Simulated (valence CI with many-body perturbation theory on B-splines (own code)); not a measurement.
Hs XLV in three bases

Calculated by configuration interaction combined with many-body perturbation theory (CI+MBPT): four valence electrons over a frozen Dirac-Fock core [Kr] 4d10 4f14, radial functions for each j: 9 s, 9 p, 8 d, 6 f, 3 g, 1 h, with the one-electron correlation potential Σ1, the two-electron term Σ2, the three-electron term Σ3, Breit, model QED; selected CI, second order for the rest, scaled by the run's own slope (own B-spline code, finite nucleus).

No measured spectrum was set against this ion. As an estimate, large intervals hold to a few tenths of a per cent, small ones and those within an open d or f shell to about a per cent. The list stops below the first excitations out of the core. The start configuration was taken from a lighter ion of the sequence.

The reference run has the lowest level (5s^2 5p1/2^2) J=0 and an ionisation energy of 1965.70 eV. Its largest variational space holds 11150 state functions.

Levels are named by their leading jj configuration (3d3/2^4 stands for four electrons in 3d with j = 3/2), which in mixed levels can hold well under half, so a name can repeat and another be missing.

Changed runs:
A. basis 6 s, 6 p, 5 d, 3 f, 1 g
B. basis 5 s, 5 p, 4 d, 2 f

Excitation energies of the reference run in cm⁻¹, and shifts in cm⁻¹:

```csv
Level,Reference,A,B
(5s^2 5p1/2 5p3/2) J=1,1668020,-210,-476
(5s^2 5p1/2 5p3/2) J=2,1694870,-107,-109
(5s 5p1/2^2 5p3/2) J=2,2497500,-222,-387
(5s 5p1/2^2 5p3/2) J=1,2587830,-65,+76
Ionisation energy (eV),1965.70,-0.06,-0.15
```

Timing: 3 timed runs behind this took 57 to 78 s of wall time each, on one thread of Arm Neoverse V2. The hosts were shared with other jobs.
